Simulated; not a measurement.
Results of a calculation; reference values are marked as such.
Th+, 89 electrons, occupied as [Rn] 6d1 7p2 (not the ground configuration). Code: a radial shooting solver on a logarithmic mesh with Libxc functionals. Model: scalar-relativistic Kohn-Sham, PBEsol, spin-polarised, spherical densities, point nucleus; open shells are filled with parallel spins first (spin-orbit coupling, left out, can overturn this in heavy ions).

Normalised radial functions P(r) = r R(r), r in bohr:

```
   r/bohr * 6s up, o 6d up (the largest magnitude, 0.973, reaches the edge; | marks zero, & curves that meet)
0.0006567                             o*
0.0007707                             o*
0.0009044                             o *
  0.00107                             o *
 0.001255                             o *
 0.001473                             o *
 0.001729                             o *
 0.002029                             o  *
 0.002381                             o  *
 0.002794                             o  *
 0.003279                             o  *
 0.003879                             o  *
 0.004552                             o  *
 0.005341                             o   *
 0.006268                             o  *
 0.007356                             o  *
 0.008632                             o  *
  0.01013                             o *
  0.01189                             o *
  0.01406                             o*
   0.0165                             &
  0.01937                            *o
  0.02273                          *  |o
  0.02667                         *   |o
   0.0313                        *    |o
  0.03673                        *    | o
   0.0431                        *    | o
  0.05098                         *   |  o
  0.05983                           * |  o
  0.07021                             |*  o
  0.08239                             |   &
  0.09669                             |   o  *
   0.1135                             |  o   *
   0.1332                             | o   *
   0.1563                             o *
   0.1848                          *o |
   0.2169                     *   o   |
   0.2545                   *    o    |
   0.2987                    *  o     |
   0.3505                         o*  |
   0.4114                            o|    *
   0.4827                             |  o        *
   0.5665                             |     o        *
   0.6701                             |        o  *
   0.7864                             | *      o
   0.9229                    *        |     o
    1.083         *                   |o
    1.271   *                    o    |
    1.491  *               o          |
     1.75      *       o              |
    2.054           o*                |
     2.43          o        *         |
    2.851            o           *    |
    3.346               o           * |
    3.926                  o         *|
    4.608                     o       *
    5.407                        o    *
    6.345                           o *
    7.446                            o*
    8.809                             &
    10.34                             &
    12.13                             &
    14.24                             &
```

6s up: eigenvalue -55.935 eV, 5 radial nodes at r = 0.0160, 0.0654, 0.168, 0.372, 0.814 bohr, <r> = 1.53 bohr, 90 % of the charge inside 2.17 bohr. 6d up: eigenvalue -11.726 eV, 3 radial nodes at r = 0.160, 0.430, 1.12 bohr, <r> = 2.78 bohr, 90 % of the charge inside 4.16 bohr.

Timing: the calculation behind this took 0.38 s of wall time on one thread (processor not recorded).
